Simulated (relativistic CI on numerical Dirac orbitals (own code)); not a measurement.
# The 54-electron sequence from W²⁰⁺ to Pa³⁷⁺

These numbers are calculated, not measured: Dirac-Coulomb-Breit CI, separate exchange-only KLI orbitals for each configuration, model QED (radiative potential, 1s self-energy scaled to tabulated hydrogen-like ionisation energies), unscaled Slater integrals (own radial code, finite nucleus).

Configurations in the expansion (outside the closed core [Kr] 4d10): 4f6 5s2, 5s2 5p6, 4f5 5s2 6s, 4f4 5s2 6s2, 4f8, 4f2 5s2 5p4. The list is cut by size and lacks configurations that can hold low levels.

Energies above each ion's lowest level, in eV. Levels are followed by their leading LS label, which can pass from one level to another where the coupling changes.

```csv
Ion,4f8 7F_6,4f8 7F_5,4f8 7F_3,4f8 7F_1,4f8 5D_4,4f8 5L_10,4f8 7F_0
W²⁰⁺,0,1.0958,1.9915,2.5315,5.1168,6.5701,2.6342
Re²¹⁺,0,1.2465,2.2101,2.8126,5.3566,6.8343,2.9245
Os²²⁺,0,1.4136,2.4435,3.1135,5.6228,7.1026,3.2334
Ir²³⁺,0,1.5985,2.6928,3.4353,5.921,7.3766,3.5612
Pt²⁴⁺,0,1.8033,2.9595,3.7796,6.2565,7.6583,3.908
Au²⁵⁺,0,2.0299,3.2452,4.148,6.6336,7.9499,4.2737
Hg²⁶⁺,0,2.2806,3.552,4.5422,8.7596,8.254,4.6579
Tl²⁷⁺,0,2.5577,3.8819,4.9643,9.0636,8.5734,5.0601
Pb²⁸⁺,0,2.8637,4.2374,5.4166,9.4136,8.9113,5.4794
Bi²⁹⁺,0,3.2012,4.6213,5.9012,9.8341,9.2709,5.9145
At³¹⁺,0,3.9815,5.4851,6.9778,2.0957,10.069,6.8274
Rn³²⁺,0,4.4294,5.9708,7.5747,2.0791,10.515,7.3023
Fr³³⁺,0,4.919,6.4958,8.2136,2.0572,10.996,7.7876
Ra³⁴⁺,0,5.4525,7.0627,8.8967,2.0323,11.516,8.2822
Ac³⁵⁺,0,6.0317,7.6737,9.626,2.0062,12.077,8.7851
Th³⁶⁺,0,6.6583,8.3308,10.403,1.9804,12.681,9.2956
Pa³⁷⁺,0,7.3337,9.0357,11.229,1.9562,13.331,21.402
```

The lowest level keeps the configuration 4f8 and J = 6 throughout.

Between Z = 88 and 91 the energy of 4f8 7F_5 follows a local power law Z^8.8. For orientation: electrostatic splittings inside a shell grow about linearly with the screened charge, excitations that change n as its square, and fine structure as its fourth power; written in Z itself the exponents are larger, since the screened charge grows faster in proportion.

Cost: 17 timed runs behind this needed 0.43 to 0.52 s of wall time each (median 0.45 s), on one thread of Intel Xeon 6975P-C (Granite Rapids). The hosts were shared with other jobs.
